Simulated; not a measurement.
Consider the ligand exchange at the Si–Cl bond: `CB[SiH2]Cl` + NH₃ → `CB[SiH2]N` + HCl.

Computed with an electronic-structure code on PBE0-D4/def2-TZVP structures; ΔE is electronic, products minus reactants. CCSD(T)/CBS is the MP2 limit (def2-TZVPP, def2-QZVPP) plus CCSD(T) − MP2 in def2-TZVPP, frozen cores. This one scheme is used for every species. DFT in def2-TZVPP. B3LYP here is the variant with VWN-RPA as its local correlation; programs differ in this. One conformer a species, not always the lowest.

```csv
level,ΔE (kcal/mol)
B3LYP-D4,13.3
HF/def2-TZVPP,13.7
```

**Question.** What does CCSD(T)/CBS give? (An estimate is asked.)

**Answer.** The program gave: +13.5 kcal/mol. The listed levels differ from it by -0.2, 0.2 kcal/mol.

Largest T1 diagnostic among the species: 0.011.

At CCSD(T), def2-SVP lies −1.0 kcal/mol from the extrapolated value and def2-TZVPP −0.8 kcal/mol. Leaving LDA and LC-ωPBE aside and taking each functional with its dispersion term where it has one, the values, not all of them listed here, spread over 1.6 kcal/mol, from CAM-B3LYP-D4 to HSE06-D4. LDA lies −2.0 kcal/mol from PBE without D4.

CCSD(T)/CBS has its own doubt, a few kJ/mol and more with outer-core shells, so smaller differences from it don't rank the levels.

Wall-clock times of runs on species here (2 to 12 atoms): CCSD(T)/def2-SVP single point (4 runs), 0.1 to 5.5 s each; PBE0-D4/def2-TZVP vibrational analysis (4 runs), 1.5 s to 3.1 min each. They ran on 2 threads of various AMD EPYC and Arm Neoverse processors (where recorded). Some hosts were shared with other jobs. The program was a development build.
